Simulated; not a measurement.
Reactions of `C#CC[TeH]`.

Program: an electronic-structure code. Geometries: PBE0-D4/def2-TZVP. ΔE: electronic, gas phase. CBS: MP2 limit from def2 TZ/QZ plus the TZ coupled-cluster correction, frozen cores. This one scheme is used for every species, atoms too. Functionals use def2-TZVPP. No spin–orbit coupling; open shells (•) take unrestricted orbitals. Spin–orbit coupling would lower the free atoms: a little for C; strongly for Te. Elements past krypton have def2 core potentials. For Te outer-core shells are correlated without core-valence functions, so the limit isn't a true one: a few kJ/mol of doubt a bond, and 10 to 20 or more in all where bonds break to atoms. Each species was taken in one conformer, which may not be the lowest.

```json
{"reaction": "`C#CC[TeH]` → `C#C[TeH]` + `[CH2]` (triplet)", "revPBE-D4 (kJ/mol)": "441", "PBE0-D4 (kJ/mol)": "445"}
{"reaction": "`C#CC[TeH]` + H₂S → `SC[TeH]` + `C#C`", "revPBE-D4 (kJ/mol)": "37", "PBE0-D4 (kJ/mol)": "40"}
{"reaction": "`C#CC[TeH]` → 3 C• + 4 H• + Te•", "revPBE-D4 (kJ/mol)": "3044", "PBE0-D4 (kJ/mol)": "3053"}
{"reaction": "`C#CC[TeH]` + H₂ → H₂Te + `C#CC`", "revPBE-D4 (kJ/mol)": "-50", "PBE0-D4 (kJ/mol)": "-64"}
```

Q: Give the CCSD(T)/CBS values in the same order. (Estimate.)

A: the program gave: 443, 32, 3037, -57 kJ/mol.

Largest T1 diagnostic: 0.013, for `C#C`.

Wall-clock times of runs on species here (2 to 8 atoms): revPBE-D4/def2-TZVPP single point (9 runs), 0.1 to 1.9 s each; PBE0-D4/def2-TZVP vibrational analysis (9 runs), 0.15 s to 1.9 min each. They ran on 2 to 4 threads of various AMD EPYC and Arm Neoverse processors (where recorded). Some hosts were shared with other jobs. The program was a development build.
